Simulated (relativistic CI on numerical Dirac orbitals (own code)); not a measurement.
Sensitivity of the levels of Am2+ to α

These numbers are calculated, not measured: Dirac-Coulomb-Breit CI, orbitals from a KLI potential per configuration, valence Slater integrals scaled by 0.85, P86 correlation energy added to each configuration, derivatives by finite differences, QED left out (own radial code, finite nucleus).

Configurations in the expansion (outside the closed core [Rn]): 5f⁷. The list is cut by size and lacks configurations that can hold low levels.

With x = (α/α₀)² − 1 an excitation energy changes as ω = ω₀ + qx; K = 2q/ω₀ is the relative enhancement. Terms are leading LS components, so labels can repeat.

Lowest level 5f⁷ ⁸S°7/2.

```
      Level  ω₀ (cm⁻¹)  q (cm⁻¹)        K
 5f⁷ ⁶P°7/2    17971.2     -8790   -0.978
 5f⁷ ⁶P°5/2    20048.0     -5361   -0.535
 5f⁷ ⁶I°7/2    20971.2     -6332   -0.604
 5f⁷ ⁶P°3/2    21589.5     -3680   -0.341
 5f⁷ ⁶I°9/2    22235.6     -5694   -0.512
5f⁷ ⁶I°17/2    23297.1     -4119   -0.354
5f⁷ ⁶I°11/2    23516.0     -3621   -0.308
5f⁷ ⁶I°13/2    24173.7     -2849   -0.236
5f⁷ ⁶I°15/2    24354.6     -2418   -0.199
 5f⁷ ⁶D°9/2    25322.1     -4801   -0.379
 5f⁷ ⁶D°7/2    27409.0     -4241   -0.309
 5f⁷ ⁶D°1/2    28263.3     -1147  -0.0812
 5f⁷ ⁶D°5/2    28845.4     -1697   -0.118
```

For a near-neutral ion this model can misplace configurations by up to about 10,000 cm⁻¹ (more where the count of f electrons changes) and terms by 10 to 25 % of their spread. Rates follow the energies as ν³ (E1, M1) or ν⁵ (E2), so they and the lifetimes can be off by large factors. The fine structure of a lone outer electron comes out too small, for d and f at times inverted, and misplaced configurations move strength between like terms.
